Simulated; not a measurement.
Reaction (redistribution): `C[Si](Cl)(Cl)I` + `[GeH3][c]1ccccc1` → `C[Si](Cl)(Cl)c1ccccc1` + `[GeH3][I]`

Gas-phase electronic energies from the program, PBE0-D4/def2-TZVP geometries. CCSD(T)/CBS is the MP2 limit (def2-TZVPP, def2-QZVPP) plus CCSD(T) − MP2 in def2-TZVPP, frozen cores. DFT in def2-TZVPP. HSE06 is defined as in plane-wave codes. Elements past krypton have def2 core potentials. For Ge, I outer-core shells are correlated without core-valence functions, which leaves a few kJ/mol of doubt a bond. Scalar relativity is left out up to krypton. Each species was taken in one conformer, which may not be the lowest.

(1) Is it downhill or uphill in electronic energy at CCSD(T)/CBS, and by how much? (Estimate.)

(2) What do these levels give: LDA (SPW92), BHLYP-D4, PBE0, HSE06, CCSD(T)/def2-SVP, CCSD(T)/def2-TZVPP? (Best estimate.)

Largest T1 diagnostic among the species: 0.011.

Answers

(1) The program gave: Downhill: ΔE = -19.0 kJ/mol.

(2) The calculation gave: LDA (SPW92) -19.8, BHLYP-D4 -31.2, PBE0 -23.9, HSE06 -24.0, CCSD(T)/def2-SVP -32.3, CCSD(T)/def2-TZVPP -22.9 kJ/mol.

At CCSD(T), def2-SVP lies −13.3 kJ/mol from the extrapolated value and def2-TZVPP −3.9 kJ/mol. Leaving LDA and LC-ωPBE aside and taking each functional with its dispersion term where it has one, the values, not all of them listed here, spread over 8.8 kJ/mol, from BHLYP-D4 to PBE-D4.

Wall-clock times of runs on species here: PBE0-D4/def2-TZVP vibrational analysis (3 runs), 13 s to 3.5 min each. They ran on 2 to 4 threads of various AMD EPYC and Intel Xeon processors, plus one NVIDIA H100 GPU for one of the runs. Shared hosts and GPUs; development build.
